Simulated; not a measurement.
Reactions of `[SiH3]N[SiH2]S`.

Program: an electronic-structure code. Geometries: PBE0-D4/def2-TZVP. ΔE: electronic, gas phase. CCSD(T)/CBS is the MP2 limit (def2-TZVPP, def2-QZVPP) plus CCSD(T) − MP2 in def2-TZVPP, frozen cores. This one scheme is used for every species. DFT in def2-TZVPP. def2 core potentials past Kr. For Ga, Ge, Mo, Sn outer-core shells are correlated without core-valence functions, which leaves a few kJ/mol of doubt a bond. Scalar relativity is left out up to krypton. One conformer a species, not always the lowest.

| reaction | PBE-D4 (eV) | CCSD(T)/CBS(def2) (eV) |
| --- | --- | --- |
| `[SiH3]N[SiH2]S` + `[OH][GaH][SH]` → `[SiH3][O][GaH][SH]` + `N[SiH2]S` | -0.40 | -0.46 |
| `[SiH3]N[SiH2]S` + `O[SiH2][O][GeH2][OH]` → `O[SiH2]O[SiH2]S` + `[OH][GeH2][NH][SiH3]` | -0.23 | -0.26 |
| `[SiH3]N[SiH2]S` + `[OH][SnH2][OH]` → `[OH][SnH2][O][SiH3]` + `N[SiH2]S` | -0.38 | -0.48 |
| `[SiH3]N[SiH2]S` + `OBF` → `OB(F)[SiH2]S` + `N[SiH3]` | 0.80 | 0.98 |
| `[SiH3]N[SiH2]S` + `NC(O)=S` → `OC(=S)N[SiH3]` + `N[SiH2]S` | 0.03 | 0.02 |
| `[SiH3]N[SiH2]S` + `OCS` → `SCO[SiH2]S` + `N[SiH3]` | -0.41 | -0.40 |
| `[SiH3]N[SiH2]S` + `[SH][SnH3]` → `[SiH3][S][SnH3]` + `N[SiH2]S` | -0.13 | -0.07 |
| `[SiH3]N[SiH2]S` + `C[O][Mo](=[O])(=[O])[F]` → `C[SiH](S)N[SiH3]` + `[O]=[Mo](=[O])([OH])[F]` | -0.92 | -0.95 |

Largest T1 diagnostic: 0.025, for `[O]=[Mo](=[O])([OH])[F]`.

Wall times of runs on species here: PBE0-D4/def2-TZVP vibrational analysis (14 runs), 15 s to 5.7 min each. They ran on 2 to 4 threads of various AMD EPYC, Arm Neoverse and Intel Xeon processors (where recorded), plus one NVIDIA H100 GPU for one of the runs. Some shared hosts and GPUs; development build.
